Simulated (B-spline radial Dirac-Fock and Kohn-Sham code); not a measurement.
**Electron momentum distribution of Np³⁸⁺: Compton profiles**

System: neptunium as Np³⁸⁺, [Kr] 4d10 4f9.

Model: the impulse approximation on Dirac-Fock orbitals of the configuration average with a finite nucleus. Program: an atomic code on a B-spline grid. pz is in atomic units of momentum; subshell profiles are per electron, for a selection of subshells; open shells are spread over both j values by their weights.

| pz | J total | J 2p1/2 | J 3p1/2 | J 3d5/2 | J 4f7/2 |
| --- | --- | --- | --- | --- | --- |
| 0 | 2.300 | 0.0126 | 0.0333 | 0.0247 | 0.0422 |
| 0.6 | 2.294 | 0.0126 | 0.0333 | 0.0247 | 0.0422 |
| 0.8 | 2.290 | 0.0126 | 0.0333 | 0.0247 | 0.0422 |
| 1 | 2.284 | 0.0126 | 0.0333 | 0.0247 | 0.0422 |
| 1.2 | 2.277 | 0.0126 | 0.0333 | 0.0247 | 0.0422 |
| 1.4 | 2.268 | 0.0126 | 0.0333 | 0.0247 | 0.0422 |
| 1.6 | 2.259 | 0.0126 | 0.0333 | 0.0247 | 0.0422 |
| 1.8 | 2.247 | 0.0126 | 0.0333 | 0.0247 | 0.0421 |
| 2 | 2.234 | 0.0126 | 0.0333 | 0.0247 | 0.0421 |
| 2.5 | 2.196 | 0.0126 | 0.0332 | 0.0247 | 0.0421 |
| 3 | 2.148 | 0.0126 | 0.0331 | 0.0247 | 0.0421 |
| 4 | 2.022 | 0.0126 | 0.0328 | 0.0247 | 0.0419 |
| 5 | 1.861 | 0.0126 | 0.0323 | 0.0246 | 0.0413 |
| 7 | 1.480 | 0.0125 | 0.0301 | 0.0243 | 0.0374 |
| 10 | 0.9702 | 0.0124 | 0.0241 | 0.0229 | 0.0255 |
| 15 | 0.5148 | 0.0119 | 0.0121 | 0.0175 | 0.00867 |
| 20 | 0.3045 | 0.0109 | 0.00445 | 0.0108 | 0.00243 |
| 30 | 0.1254 | 0.00790 | 0.00124 | 0.00297 | 0.000198 |
| 40 | 0.06063 | 0.00501 | 0.00116 | 0.000734 | 2.14e-05 |
| 60 | 0.02001 | 0.00173 | 0.000532 | 5.65e-05 | < 1e-6 |
| 100 | 0.004775 | 0.000243 | 7.46e-05 | 1.12e-06 | < 1e-6 |

J(0) = 2.300. The 4d5/2 subshell gives the largest part, 14 %.

Mean momentum ⟨p⟩ by subshell (a.u.): 1s1/2 114, 2s1/2 40.4, 2p1/2 52.4, 2p3/2 41.9, 3s1/2 20.1, 3p1/2 23.9, 3p3/2 20.7, 3d3/2 24.9, 3d5/2 24.0, 4s1/2 11.1, 4p1/2 12.6, 4p3/2 11.4, 4d3/2 12.8, 4d5/2 12.5, 4f5/2 13.9, 4f7/2 13.7.

Values without a named source are computed, but for edge energies of neutral atoms, which are taken from tables.
